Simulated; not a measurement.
A made-up structure of C$_{2}$H$_{5}$OSi (charge +1), closed shell:

C1  (-0.144, 0.834, -0.153)
O2  (0.592, 1.771, -0.535)
C3  (0.248, -0.466, 0.046)
Si4  (-0.936, -1.616, 0.580)
H5  (1.532, 1.617, -0.719)
H6  (0.163, 2.636, -0.629)
H7  (1.296, -0.665, -0.153)
H8  (-2.325, -1.193, 0.810)
H9  (-0.490, -3.000, 0.786)
(Å)

It is relaxed with PBE-D4/def2-SVP and then PBE0-D4/def2-TZVP. Atoms count as bonded within 1.22 times the sum of their covalent radii (H–H: 0.88 Å). The end point is not checked to be a true minimum.

(1) Does its bonding change? (A judgement: the text doesn't fix the answer.)

Results:

(1) The calculation gives: No: no bond forms or breaks.

Where it ends: The first stage lowers the energy by 1.09 eV in 8 steps. It ends as C₂H₅OSi ([OH2][C][CH][SiH2]), total charge +1:
```
9
angstrom
C -0.3317 0.7259 -0.0373
O 0.6383 1.8240 -0.4070
C 0.3313 -0.4612 0.0395
Si -0.9031 -1.6067 0.5579
H 1.4956 1.6657 -0.8499
H 0.1921 2.6359 -0.6920
H 1.3830 -0.6890 -0.1378
H -2.2845 -1.1511 0.7585
H -0.5857 -3.0268 0.8018
```

Labels in which every atom is bracketed show which atoms are joined, not bond orders.

For scale, one of the runs: PBE0-D4/def2-TZVP relaxation, 160 basis functions, launched by `dft run in.yaml --threads 2 --pin off --events-out ev --progress --plain --max-ram 4352MiB`. The run took about 58 s on 2 CPU threads of an Intel Xeon (shared host).
